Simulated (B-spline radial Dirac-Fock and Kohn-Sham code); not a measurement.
## Np²¹⁺: scattering cross sections and density moments

System: neptunium as Np²¹⁺, configuration [Xe] 4f14 5d4.

Level of theory: configuration-average Dirac-Fock orbitals; a B-spline atomic structure program.

* Sum of ⟨r⟩: 22.41 bohr
* Sum of ⟨r²⟩: 11.51 bohr²
* Sum of ⟨1/r⟩: 784.54 per bohr
* Langevin diamagnetic susceptibility: -9.11 × 10⁻⁶ cm³/mol
* Lamb shielding (α²/3)Σ⟨1/r⟩: 13930 ppm

Coherent scattering is the Thomson cross section weighted by f₀², without anomalous dispersion; incoherent scattering is Klein-Nishina weighted by S. The Lamb formula is the non-relativistic shielding expression. Electron correlation is left out. A dash stands where the photon energy is too low for the approximation behind that column; near and below the binding energies the other columns are rough too.

```
hν (keV)  coherent (b)  incoherent (b)  incoherent per electron (b)
       1          3422               –                            –
       2          3346               –                            –
  8.0478          2344           5.930                       0.0824
      10          2024           7.742                        0.108
 17.4793          1206           13.46                        0.187
      20          1034           14.94                        0.207
     100         100.0           27.77                        0.386
     500         5.622           20.05                        0.278
```

Incoherent scattering overtakes coherent scattering between 100 and 500 keV.

Values without a named source are computed, but for edge energies of neutral atoms, which are taken from tables.
